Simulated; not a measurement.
Reactions of `C[NH][SnH2][CH]=O`.

Calculated with an electronic-structure code (gas phase, PBE0-D4/def2-TZVP geometries, no zero-point term in ΔE). CBS: MP2 limit from def2 TZ/QZ plus the TZ coupled-cluster correction, frozen cores. This one scheme is used for every species, atoms too. DFT in def2-TZVPP. Open shells (•) are unrestricted, without spin–orbit coupling. Spin–orbit coupling would lower the free atoms: a little for C, O; strongly for Sn. Elements past krypton have def2 core potentials. For Sn outer-core shells are correlated without core-valence functions, so the limit isn't a true one: a few kJ/mol of doubt a bond, and 10 to 20 or more in all where bonds break to atoms. One conformer a species, not always the lowest.

```csv
reaction,CCSD(T)/CBS(def2) (eV)
`C[NH][SnH2][CH]=O` + H₂ → `C[NH][SnH3]` + `C=O`,-0.41
`C[NH][SnH2][CH]=O` + SiH₄ → `C[NH][SnH2][SiH3]` + `C=O`,-0.52
`C[NH][SnH2][CH]=O` → `O=[CH][SnH3]` + `C=N`,1.25
`C[NH][SnH2][CH]=O` + CH₃OH → `C[NH][SnH2][O]C` + `C=O`,?
`C[NH][SnH2][CH]=O` + dimethylamine → `CN(C)C=O` + `C[NH][SnH3]`,-0.93
`C[NH][SnH2][CH]=O` + H₂O → `C[NH][SnH2][OH]` + `C=O`,-0.54
`C[NH][SnH2][CH]=O` + H₂O → `O=[CH][SnH2][OH]` + CH₃NH₂,-0.24
`C[NH][SnH2][CH]=O` + ethanol → `CCOC=O` + `C[NH][SnH3]`,?
`C[NH][SnH2][CH]=O` → 2 C• + 7 H• + N• + O• + Sn•,?
`C[NH][SnH2][CH]=O` + CH₄ → `[CH3][SnH2][CH]=O` + CH₃NH₂,0.12
```

(1) Fill in the missing values. (Best estimate.)

Largest T1 diagnostic: 0.016, for `O=[CH][SnH3]`.

## Answers

(1) Computed: `C[NH][SnH2][CH]=O` + CH₃OH → `C[NH][SnH2][O]C` + `C=O`: -0.56 eV; `C[NH][SnH2][CH]=O` + ethanol → `CCOC=O` + `C[NH][SnH3]`: -0.74 eV; `C[NH][SnH2][CH]=O` → 2 C• + 7 H• + N• + O• + Sn•: +42.69 eV.

Wall times of runs on species here (2 to 14 atoms): PBE0-D4/def2-TZVPP single point (20 runs), 0.05 to 7 s each on 2 to 4 threads, plus one NVIDIA H100 GPU for one of the runs; CCSD(T)/def2-TZVPP single point (20 runs), 0.1 s to 12 min each on 2 to 4 threads, plus one NVIDIA H100 GPU for one of the runs. They ran on various AMD EPYC and Arm Neoverse processors (where recorded). Some hosts and some GPUs were shared, so the times are rough. The program was a development build.
